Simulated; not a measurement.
Results of a calculation; reference values are marked as such.
Kinetic energies: the exact non-interacting value of the Kohn-Sham orbitals and orbital-free approximations, in hartree. Species: Fr [Rn] 7s1; V22+ 1s1; Tl3+ [Xe] 4f14 5d10; Cr [Ar] 3d5 4s1. Code: a radial shooting solver on a logarithmic mesh with Libxc functionals. Model: non-relativistic Kohn-Sham, exchange-only B88, spin-polarised, spherical densities, point nucleus. Every spin shell is full or empty, so the densities are truly spherical. Functionals are evaluated on that one density, not self-consistently.

| functional | Fr | V22+ | Tl3+ | Cr |
|---|---|---|---|---|
| exact | 22475.9 | 264.437 | 18960.3 | 1043.49 |
| Thomas-Fermi | 21470 | 242.64 | 18088 | 973.45 |
| TF + vW | 29203 | 507.08 | 24773 | 1530.8 |
| LC94 | 22485 | 270.66 | 18964 | 1043.2 |
| APBEK | 22490 | 270.23 | 18969 | 1044.3 |
| revAPBEK | 22519 | 272.59 | 18995 | 1047.2 |
| Perdew 92 | 22330 | 272.08 | 18833 | 1035.5 |
| Pearson | 22297 | 258.54 | 18802 | 1029.2 |
| DePristo-Kress | 22434 | 272.56 | 18923 | 1042.5 |

Cost: 4 timed runs behind this took 0.04 to 0.37 s of wall time each, on one thread (processor not recorded).
